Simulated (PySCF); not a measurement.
A species of formula C2H3NSe has this rotational fingerprint, computed with PBE0-D3(BJ)/def2-SVP geometry optimisation, gas phase (PySCF 2.14.0):

| Property | Result |
| --- | --- |
| Rotational constants | A = 10291, B = 3467, C = 2638 MHz |
| Dipole components | \|μa\| = 4.11 D, \|μb\| = 0.81 D, \|μc\| = 0.00 D |
| Inertial defect | -3.30 u·Å² |
| κ | -0.78 |

Question: Which structure is it? (One computed conformer of each.)
A. methyl selenocyanate (`C[Se]C#N`)
B. `[N:1]#[C:2][CH2:3][SeH:4]` with C2–C3–Se4–H 63°

Answer: A. It is C[Se]C#N, an asymmetric top, point group Cs. The candidates at the same level (rigid rotor, commonest isotopes):

| SMILES | A (MHz) | B (MHz) | C (MHz) | μa (D) | μb (D) | μc (D) | Δ (u·Å²) | point group | rotor |
| --- | --- | --- | --- | --- | --- | --- | --- | --- | --- |
| C[Se]C#N | 10291 | 3467 | 2638 | 4.11 | 0.81 | 0.00 | -3.30 | Cs | asymmetric top |
| N#CC[SeH] | 20480 | 2099 | 1951 | 2.34 | 2.07 | 0.69 | -6.45 | – | near-prolate asymmetric top |

`N#CC[SeH]` has A 99 % too high. In the right answer the mirror of this Cs structure is the ab plane, so μc vanishes by symmetry. No structure here is proved a minimum.

Time and hardware: of two timed runs behind this (PBE0-D3(BJ)/def2-SVP geometry optimisation; inputs of 7 atoms), the shorter took 17 s of wall time and the longer 21 s, on one thread (processor not recorded).
